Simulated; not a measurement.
A set of 12 reactions (atomization), with CCSD(T)/CBS values in kJ/mol:

```tsv
reaction	ΔE
`O[SiH2]C(O)O` → C• + 6 H• + 3 O• + Si•	4048.0
`[OH][AlH]/[CH]=C/F` → Al• + 2 C• + F• + 4 H• + O•	3483.5
`FC#CS` → 2 C• + F• + H• + S•	1896.0
`Cl/C=C\Cl` → 2 C• + 2 Cl• + 2 H•	2176.7
`[F][Al]1[CH2][SiH]1Cl` → Al• + C• + Cl• + F• + 3 H• + Si•	2760.5
`CC(=O)C(C(C)=O)C(C)C` → 8 C• + 14 H• + 2 O•	10133.4
`N#CCOCF` → 3 C• + F• + 4 H• + N• + O•	4204.2
`Cl[SiH2][S][GeH2][Cl]` → 2 Cl• + Ge• + 4 H• + S• + Si•	2645.4
`C=NC[O][SbH2]` → 2 C• + 6 H• + N• + O• + Sb•	3831.5
`CN(C)[Si]N` → 2 C• + 8 H• + 2 N• + Si•	4804.3
`FS(F)=S` → 2 F• + 2 S•	1050.8
`[O][Si](O)(F)F`• → 2 F• + H• + 2 O• + Si•	2548.3
```

Program: an electronic-structure code. Geometries: PBE0-D4/def2-TZVP. ΔE: electronic, gas phase. CCSD(T)/CBS is the MP2 limit (def2-TZVPP, def2-QZVPP) plus CCSD(T) − MP2 in def2-TZVPP, frozen cores. Small cases extrapolate CCSD(T) itself. Double bonds are as drawn, so ΔE can hold a change between cis and trans. Functionals use def2-TZVPP. B3LYP here is the variant with VWN-RPA as its local correlation; programs differ in this. No spin–orbit coupling; open shells (•) take unrestricted orbitals. Spin–orbit coupling would lower the free atoms: a little for Al, C, Cl, F, O, S, Si; clearly for Ge. Elements past krypton have def2 core potentials. For Ge, Sb outer-core shells are correlated without core-valence functions, so the limit isn't a true one: a few kJ/mol of doubt a bond, and 10 to 20 or more in all where bonds break to atoms. Scalar relativity is left out up to krypton. Each species was taken in one conformer, which may not be the lowest.

Question: Give the mean, mean absolute and largest difference (level minus CCSD(T)/CBS, kJ/mol) for: PBE-D4, PBE0-D4, B3LYP-D4, ωB97M-V, PBE0, HF/def2-TZVPP, MP2/def2-TZVPP, SCS-MP2/def2-TZVPP, CCSD/def2-TZVPP, CCSD(T)/def2-TZVPP, HF/def2-QZVPP, MP2/def2-QZVPP, SCS-MP2/def2-QZVPP, MP2/CBS(def2). (Estimate.)

Answer: The calculation gave: 
| level | mean | mean absolute | largest |
| --- | --- | --- | --- |
| PBE-D4 | 102.3 | 104.0 | 285.9 |
| PBE0-D4 | 5.2 | 32.2 | 95.9 |
| B3LYP-D4 | -10.4 | 23.0 | -47.8 |
| ωB97M-V | 11.4 | 14.8 | 41.4 |
| PBE0 | -13.3 | 34.3 | -69.3 |
| HF/def2-TZVPP | -1095.3 | 1095.3 | -2679.7 |
| MP2/def2-TZVPP | -17.4 | 32.3 | -89.8 |
| SCS-MP2/def2-TZVPP | -54.0 | 54.0 | -120.8 |
| CCSD/def2-TZVPP | -177.4 | 177.4 | -383.3 |
| CCSD(T)/def2-TZVPP | -108.3 | 108.3 | -226.1 |
| HF/def2-QZVPP | -1088.4 | 1088.4 | -2671.2 |
| MP2/def2-QZVPP | 47.1 | 50.0 | 91.6 |
| SCS-MP2/def2-QZVPP | 17.4 | 18.6 | 51.6 |
| MP2/CBS(def2) | 90.8 | 90.8 | 185.0 |

The largest T1 diagnostic in the set is 0.018, for `FS(F)=S` (customary mark 0.02).

CCSD(T)/CBS is a level of theory with its own doubt, and the functionals carry their triple-zeta basis error, so these figures describe this set and don't rank the functionals.

Wall times of runs on species here (4 to 24 atoms): PBE-D4/def2-TZVPP single point (12 runs), 0.9 to 14 s each on 2 to 4 threads, plus one NVIDIA H100 GPU for 2 of the runs; B3LYP-D4/def2-TZVPP single point (12 runs), 1.4 to 15 s each on 2 to 4 threads, plus one NVIDIA H100 GPU for 2 of the runs; wB97M-V/def2-TZVPP single point (12 runs), 3.9 to 18 s each on 2 to 4 threads, plus one NVIDIA H100 GPU for 2 of the runs; MP2/def2-QZVPP single point (11 runs), 5.5 to 35 s each on 2 to 4 threads, plus one NVIDIA H100 GPU for 2 of the runs; CCSD(T)/def2-QZVPP single point, 49 s on 4 threads; CCSD(T)/def2-TZVPP single point (12 runs), 6 s to 4.5 min each on 2 to 4 threads, plus one NVIDIA H100 GPU for 2 of the runs. They ran on various AMD EPYC, Arm Neoverse and Intel Xeon processors. The hosts and some GPUs were shared with other jobs. The program was a development build.
